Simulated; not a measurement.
Results of a calculation; reference values are marked as such.
All-electron atom: the rhenium ion Re3+ in [Xe] 4f14 5d4.

Level of theory: scalar-relativistic Kohn-Sham, LDA (Slater exchange, Perdew-Wang correlation), spin-polarised, spherical densities, finite nucleus; open shells are filled with parallel spins first (spin-orbit coupling, left out, can overturn this in heavy ions); Fermi nuclear charge, rms radius 5.3698 fm (a radial shooting solver on a logarithmic mesh with Libxc functionals).

Energy parts (eV):
part                       energy
total                  -453830.10
kinetic                 501194.38
electron-nucleus      -1121318.25
Hartree                 175000.69
exchange-correlation     -8706.92

Orbitals (lengths in bohr, moments of r in powers of bohr; r(max) is where P^2 peaks; r(90%) holds 90 % of the orbital's charge):
[
 {"orbital": "1s up", "occ.": "1", "eigenvalue (eV)": "-71606.83", "<r^4>": "5.471e-07", "<r^2>": "0.0004486", "r(max)": "0.01125", "r(90%)": "0.0329"},
 {"orbital": "1s down", "occ.": "1", "eigenvalue (eV)": "-71606.83", "<r^4>": "5.471e-07", "<r^2>": "0.0004486", "r(max)": "0.01125", "r(90%)": "0.0329"},
 {"orbital": "2s up", "occ.": "1", "eigenvalue (eV)": "-12442.31", "<r^4>": "0.00008186", "<r^2>": "0.006885", "r(max)": "0.06458", "r(90%)": "0.118"},
 {"orbital": "2s down", "occ.": "1", "eigenvalue (eV)": "-12442.09", "<r^4>": "0.00008186", "<r^2>": "0.006885", "r(max)": "0.06458", "r(90%)": "0.118"},
 {"orbital": "2p up", "occ.": "3", "eigenvalue (eV)": "-10869.68", "<r^4>": "0.00006459", "<r^2>": "0.005711", "r(max)": "0.05304", "r(90%)": "0.111"},
 {"orbital": "2p down", "occ.": "3", "eigenvalue (eV)": "-10869.49", "<r^4>": "0.00006459", "<r^2>": "0.005711", "r(max)": "0.05304", "r(90%)": "0.111"},
 {"orbital": "3s up", "occ.": "1", "eigenvalue (eV)": "-2903.194", "<r^4>": "0.003002", "<r^2>": "0.04465", "r(max)": "0.1821", "r(90%)": "0.290"},
 {"orbital": "3s down", "occ.": "1", "eigenvalue (eV)": "-2903.095", "<r^4>": "0.003002", "<r^2>": "0.04465", "r(max)": "0.1821", "r(90%)": "0.290"},
 {"orbital": "3p up", "occ.": "3", "eigenvalue (eV)": "-2439.265", "<r^4>": "0.003238", "<r^2>": "0.04545", "r(max)": "0.1804", "r(90%)": "0.296"},
 {"orbital": "3p down", "occ.": "3", "eigenvalue (eV)": "-2439.158", "<r^4>": "0.003238", "<r^2>": "0.04545", "r(max)": "0.1804", "r(90%)": "0.296"},
 {"orbital": "3d up", "occ.": "5", "eigenvalue (eV)": "-1911.436", "<r^4>": "0.002497", "<r^2>": "0.03766", "r(max)": "0.1468", "r(90%)": "0.278"},
 {"orbital": "3d down", "occ.": "5", "eigenvalue (eV)": "-1911.275", "<r^4>": "0.002497", "<r^2>": "0.03766", "r(max)": "0.1468", "r(90%)": "0.278"},
 {"orbital": "4s up", "occ.": "1", "eigenvalue (eV)": "-628.9201", "<r^4>": "0.06987", "<r^2>": "0.2195", "r(max)": "0.4127", "r(90%)": "0.633"},
 {"orbital": "4s down", "occ.": "1", "eigenvalue (eV)": "-628.6998", "<r^4>": "0.06984", "<r^2>": "0.2195", "r(max)": "0.4128", "r(90%)": "0.633"},
 {"orbital": "4p up", "occ.": "3", "eigenvalue (eV)": "-476.6133", "<r^4>": "0.09321", "<r^2>": "0.2501", "r(max)": "0.4331", "r(90%)": "0.681"},
 {"orbital": "4p down", "occ.": "3", "eigenvalue (eV)": "-476.3911", "<r^4>": "0.09309", "<r^2>": "0.2500", "r(max)": "0.4331", "r(90%)": "0.681"},
 {"orbital": "4d up", "occ.": "5", "eigenvalue (eV)": "-285.2450", "<r^4>": "0.1355", "<r^2>": "0.2900", "r(max)": "0.4432", "r(90%)": "0.750"},
 {"orbital": "4d down", "occ.": "5", "eigenvalue (eV)": "-284.9742", "<r^4>": "0.1349", "<r^2>": "0.2896", "r(max)": "0.4433", "r(90%)": "0.749"},
 {"orbital": "4f up", "occ.": "7", "eigenvalue (eV)": "-72.7290", "<r^4>": "0.4021", "<r^2>": "0.4204", "r(max)": "0.4161", "r(90%)": "0.957"},
 {"orbital": "4f down", "occ.": "7", "eigenvalue (eV)": "-72.2461", "<r^4>": "0.3841", "<r^2>": "0.4137", "r(max)": "0.4159", "r(90%)": "0.948"},
 {"orbital": "5s up", "occ.": "1", "eigenvalue (eV)": "-116.0471", "<r^4>": "2.112", "<r^2>": "1.202", "r(max)": "0.9376", "r(90%)": "1.48"},
 {"orbital": "5s down", "occ.": "1", "eigenvalue (eV)": "-114.1915", "<r^4>": "2.063", "<r^2>": "1.188", "r(max)": "0.9341", "r(90%)": "1.47"},
 {"orbital": "5p up", "occ.": "3", "eigenvalue (eV)": "-77.7458", "<r^4>": "3.996", "<r^2>": "1.626", "r(max)": "1.060", "r(90%)": "1.74"},
 {"orbital": "5p down", "occ.": "3", "eigenvalue (eV)": "-75.4184", "<r^4>": "3.904", "<r^2>": "1.605", "r(max)": "1.054", "r(90%)": "1.73"},
 {"orbital": "5d up", "occ.": "4", "eigenvalue (eV)": "-34.4634", "<r^4>": "17.19", "<r^2>": "3.224", "r(max)": "1.381", "r(90%)": "2.53"},
 {"orbital": "5d down", "occ.": "0", "eigenvalue (eV)": "-31.6818", "<r^4>": "18.39", "<r^2>": "3.290", "r(max)": "1.370", "r(90%)": "2.57"}
]

The highest occupied level is 5d up at -34.463 eV. The density falls to 0.001 e/bohr^3 at r = 3.40 bohr.

The run behind this took 0.35 s (wall time) on one thread (processor not recorded).
